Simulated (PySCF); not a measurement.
# Working out the ionisation energy of At

At [Xe] 4f14 5d10 6s2 6p5 (2P) → At+ [Xe] 4f14 5d10 6s2 6p4 (3P). Calculation: PySCF 2.14, in cc-pVTZ-PP with ECP60MDF; scalar relativity through the core potential. Frozen: 5s2 5p6 5d10. Energies in hartree (1 hartree = 27.21139 eV):

```
            part   At (lower)  At+ (upper)
             UHF  -261.360064  -261.028009
CCSD correlation    -0.114266    -0.088138
             (T)    -0.003128    -0.002049
```

Q: What does Hartree-Fock give?

A: (-261.028009) − (-261.360064) = 0.332055 hartree = 9.036 eV.

Q: What do CCSD and CCSD(T) give?

A: The CCSD correlation energies differ by 0.026128 hartree = 0.711 eV and the triples by 0.001079 hartree = 0.029 eV, so CCSD gives 9.747 eV and CCSD(T) 9.776 eV.

Reference: 9.318 eV (measured; NIST Atomic Spectra Database, ionization energies), between the lowest levels; spin-orbit coupling is absent from the calculation.

What remains against the reference includes basis incompleteness, the frozen core and higher excitations.

Timing: of two of the runs behind this (PySCF), the shorter took 0.4 s of wall time and the longer 0.71 s, on one thread of Arm Neoverse V1. The hosts were shared with other jobs. Work shared with other runs, such as the integrals, isn't counted.
